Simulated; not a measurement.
Values are calculated unless marked as measured or tabulated.
Pm III, 59 electrons, occupied as [Kr] 4d10 4f5 5s2 5p5.75 6p0.25 (fractional occupations, a model configuration).

Level of theory: Dirac Kohn-Sham, PBE, spin-unpolarised, spherical densities, finite nucleus; open shells fill j = l - 1/2 first; Fermi nuclear charge, rms radius 4.962 fm (a radial shooting solver on a logarithmic mesh with Libxc functionals).

Energy parts (eV):
total: -272814.15
kinetic: 294969.94
electron-nucleus: -666644.94
Hartree: 105101.22
exchange-correlation: -6240.37

Orbitals (lengths in bohr, moments of r in powers of bohr; r(max) is where P^2 peaks; r(90%) holds 90 % of the orbital's charge):
orbital	occ.	eigenvalue (eV)	r(max)	r(90%)	<r^4>	<r^2>
1s1/2	2	-44988.88	0.01479	0.0419	1.418e-06	0.0007317
2s1/2	2	-7323.274	0.08396	0.153	0.0002288	0.01150
2p1/2	2	-6936.074	0.06370	0.136	0.0001427	0.008390
2p3/2	4	-6375.837	0.06924	0.144	0.0001825	0.009637
3s1/2	2	-1607.883	0.2388	0.382	0.009086	0.07745
3p1/2	2	-1441.808	0.2258	0.375	0.008353	0.07254
3p3/2	4	-1329.151	0.2376	0.393	0.01005	0.07982
3d3/2	4	-1040.451	0.1898	0.366	0.007465	0.06447
3d5/2	6	-1016.036	0.1932	0.371	0.007905	0.06652
4s1/2	2	-331.1055	0.5525	0.852	0.2296	0.3971
4p1/2	2	-267.9231	0.5591	0.885	0.2658	0.4212
4p3/2	4	-243.3658	0.5844	0.927	0.3192	0.4615
4d3/2	4	-139.4579	0.5982	1.03	0.4798	0.5416
4d5/2	6	-135.0966	0.6065	1.04	0.5093	0.5579
5s1/2	2	-56.2919	1.291	2.07	7.934	2.318
5p1/2	2	-39.3229	1.412	2.35	13.28	2.943
5p3/2	3.75	-35.9835	1.485	2.48	16.42	3.270
4f5/2	5	-16.7152	0.6350	1.79	5.900	1.401
4f7/2	0	-16.2400	0.6402	1.82	6.369	1.449
5d3/2	0	-14.6753	2.012	3.85	92.80	7.342
5d5/2	0	-14.3968	2.048	3.92	99.19	7.598
6s1/2	0	-14.2786	3.269	5.16	305.0	14.55
6p1/2	0.25	-10.7542	3.857	6.12	600.6	20.40
6p3/2	0	-10.2966	4.031	6.36	698.6	22.06

The highest occupied level is 6p1/2 at -10.754 eV. The configuration is held as typed, so some empty levels lie below it. Summed over all electrons, <r^2> = 45.24 bohr^2, which gives a Langevin (diamagnetic) susceptibility term of -35.8 x 10^-6 cm^3/mol.

Cost: the run behind this took 0.22 s on one thread of Arm Neoverse N1. The host was shared with other jobs.
